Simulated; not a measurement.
The numbers below are computed, except where a source is named.
Neutral dubnium, 105 electrons, occupied as [Rn] 5f14 6d0.75 7s2 7p2.25 (fractional occupations, a model configuration). Code: a radial shooting solver on a logarithmic mesh with Libxc functionals. Model: Dirac Kohn-Sham, PBE, spin-unpolarised, spherical densities, finite nucleus; open shells are shared between the two j in proportion to 2j + 1; Fermi nuclear charge, rms radius 5.96 fm (estimated from 0.836 A^(1/3) + 0.57 fm).

Unscreened Slater integrals over Kohn-Sham orbitals (eV). Large and small components are both included.

integral,value
"F0(7p3/2,7p3/2)",5.4462
"F2(7p3/2,7p3/2)",2.9290
"F0(7p3/2,7p1/2)",5.9959
"G2(7p3/2,7p1/2)",2.8900
"F0(7p3/2,6d5/2)",6.6432
"F2(7p3/2,6d5/2)",2.3538
"G1(7p3/2,6d5/2)",1.3968
"G3(7p3/2,6d5/2)",1.0358
"F0(7p3/2,6d3/2)",6.7100
"F2(7p3/2,6d3/2)",2.2113
"G1(7p3/2,6d3/2)",1.1117
"G3(7p3/2,6d3/2)",0.86403
"F0(7p1/2,7p1/2)",6.8298
"F0(7p1/2,6d5/2)",7.9801
"G3(7p1/2,6d5/2)",2.0117
"F0(7p1/2,6d3/2)",8.1015
"G1(7p1/2,6d3/2)",2.5531
"F0(6d5/2,6d5/2)",10.796
"F2(6d5/2,6d5/2)",5.6194
"F4(6d5/2,6d5/2)",3.7008
"F0(6d5/2,6d3/2)",11.168
"F2(6d5/2,6d3/2)",5.8062
"G2(6d5/2,6d3/2)",5.7829
"G4(6d5/2,6d3/2)",3.8159
"F0(6d3/2,6d3/2)",11.585
"F2(6d3/2,6d3/2)",6.0570

Timing: the run behind this needed 0.25 s of wall time on one thread (processor not recorded).
